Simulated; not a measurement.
```xyz
20

C     2.2912    0.9586    0.8376
N     1.2760    0.5966   -0.1255
Ti   -0.0875   -0.6555    0.2082
F     0.5311   -2.1170    1.0480
N    -1.4048    0.2244    1.2212
C    -1.6419    1.6106    1.5467
N    -0.8408   -1.0621   -1.4661
C    -0.2251   -1.9587   -2.4181
H     3.3000    0.6842    0.5063
H     2.1139    0.4389    1.7840
H     2.2883    2.0338    1.0571
H     1.4172    1.0258   -1.0289
H    -2.0356   -0.3907    1.7264
H    -0.9147    2.2351    1.0257
H    -2.6423    1.9399    1.2383
H    -1.5441    1.8093    2.6214
H    -1.7556   -0.7468   -1.7554
H    -0.0341   -1.4697   -3.3818
H     0.7412   -2.3045   -2.0382
H    -0.8324   -2.8521   -2.6067
```

The species carries charge 0 and has multiplicity 1.

Question: List the PBE/def2-TZVPP orbital energies in eV. (Estimate.)

Answer: The calculation gave: Occupied: -4835.17, -658.45, -529.63, -442.18, -442.15, -442.14, -379.85, -379.81, -379.81, -269.42, -269.42, -269.34, -60.09, -37.40, -37.18, -37.15, -27.05, -21.23, -21.10, -21.09, -15.94, -15.92, -15.89, -11.53, -11.52, -11.41, -10.28, -10.25, -10.16, -10.06, -9.88, -9.84, -9.32, -8.87, -8.85, -7.74, -7.70, -7.67, -5.58, -5.54, -5.23. Lowest empty: -1.72, -1.60, -0.58, -0.38, -0.34, -0.27, 0.74, 0.83.
